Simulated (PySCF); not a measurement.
A small calculation by hand: oscillator strength and radiative lifetime

BH2F, SMILES BF.

Coordinates come from a PBE0-D3(BJ)/def2-TZVPD optimisation.

TDDFT-B3LYP/def2-TZVPD in PySCF puts the first singlet state with f over 0.02 at 8.42 eV (vertical), with the transition dipole (0.000, -0.444, 0.000) in atomic units.

**Question.** Find the oscillator strength, the wavelength and the radiative lifetime that this transition would have in vacuum if emission retraced absorption.

**Answer.** 
|μ|² = 0.1971 au, so |μ| = 1.13 D. ΔE = 8.42/27.211 = 0.3094 hartree. f = (2/3) ΔE |μ|² = 0.041 (the program prints 0.041).
λ = 1239.84/8.42 = 147 nm; ν = 67912 cm⁻¹.
Einstein's coefficient A = 0.6670 ν² f s⁻¹ (ν in cm⁻¹) = 1.3e8 s⁻¹, so τ = 1/A = 8.0 ns. This state is S2; the lower singlet has f = 0.000. The figure is the radiative limit of this one transition; relaxation, internal conversion, crossing to triplets and a medium change what is measured.
